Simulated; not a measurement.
A geometry relaxed with B3LYP-D3(BJ)/def2-TZVP, charge 0, multiplicity 1:

```xyz
5

B     -0.7508    -0.1796     0.4009
B      0.7664    -0.1933     0.0093
O     -0.0389     0.9319    -0.0152
H     -1.8857    -0.2623     0.7131
H      1.9090    -0.2967    -0.2662
```

Problem. Write the SMILES and the bond lengths and angles.

Solution. `B1BO1`
Bonds (Å): B1–B2 1.567, B1–O3 1.384, B1–H4 1.180, B2–O3 1.384, B2–H5 1.180. Bond angles (°): B2–B1–O3 55.5, B2–B1–H4 175.4, O3–B1–H4 129.1, B1–B2–O3 55.5, B1–B2–H5 175.4, O3–B2–H5 129.1, B1–O3–B2 69.0.
